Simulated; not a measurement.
Program: an electronic-structure code.

Input:

```yaml
crystal:
  periodic: [false, false, false]
  atoms:
    - { symbol: Li, position_ang: [-0.928615, 0.629205, -2.284021] }
    - { symbol: C, position_ang: [0.49906, 0.914069, -0.976888] }
    - { symbol: C, position_ang: [0.526342, 0.25781, 0.212566] }
    - { symbol: C, position_ang: [-0.492032, -0.747413, 0.692922] }
    - { symbol: H, position_ang: [1.370025, 1.601792, -1.085857] }
    - { symbol: H, position_ang: [1.343519, 0.42408, 0.954543] }
    - { symbol: H, position_ang: [-1.301308, -0.906091, -0.05832] }
    - { symbol: H, position_ang: [-0.03622, -1.742139, 0.90219] }
    - { symbol: H, position_ang: [-0.980761, -0.431323, 1.642866] }
magnetization:
  spin_polarized: true
  initial_magnetization: 1
basis:
  gaussian: { orbitals: def2-SVP }
hamiltonian:
  xc: pbe
neb:
  order_check: false
  images: 9
  f_tol: 0.05
  max_iterations: 8
  initial_path: linear
  final_atoms:
    - { symbol: Li, position_ang: [-0.53863719, -0.71901907, -1.33304774] }
    - { symbol: C, position_ang: [0.08479763, 1.11264631, -0.59630816] }
    - { symbol: C, position_ang: [0.51217069, 0.04722006, 0.22241302] }
    - { symbol: C, position_ang: [-0.28178263, -1.01569234, 0.69981062] }
    - { symbol: H, position_ang: [0.7968815, 1.8794562, -0.93307108] }
    - { symbol: H, position_ang: [1.60897477, -0.08415295, 0.31687013] }
    - { symbol: H, position_ang: [-0.97438117, 1.44176509, -0.54366054] }
    - { symbol: H, position_ang: [0.16112207, -1.81200152, 1.31478581] }
    - { symbol: H, position_ang: [-1.36913568, -0.85023177, 0.85220894] }
```

Run as:

```bash
$ dft run input.yaml --threads 1 --pin off --max-ram 2048MiB --backend cpu --events-out ev --progress --plain --runs-dir out
```

Question: Does this input run?

Answer: The program refused the input.

```
Error: a molecule whose nuclei and cores have a total charge of 26 cannot have a net charge of 0 together with 1 unpaired electrons
```

Time and hardware: the PBE/def2-SVP path search behind this (9 atoms in its input) lasted 0.03 s of wall time on one thread of Arm Neoverse V1. The host was shared, so the time is rough. The program was a development build.
